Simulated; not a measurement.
Input:

Input:
```yaml
crystal:
  periodic: [false, false, false]
  atoms:
    - {symbol: Sb, position_ang: [0.01473616, 0.82057972, 0.00121943]}
    - {symbol: H, position_ang: [-1.22032474, -0.36391545, -0.01357978]}
    - {symbol: H, position_ang: [1.19197322, -0.42147097, -0.00851577]}
basis:
  gaussian:
    orbitals: def2-TZVP
hamiltonian:
  xc: b3lyp
  dispersion: d3bj
total_charge: 1
relax: {f_tol: 0.002, max_steps: 150}
```

Question: What final total energy does it print?

Answer: -241.18621 Eh (B3LYP-D3(BJ)/def2-TZVP). The basis has 62 functions.
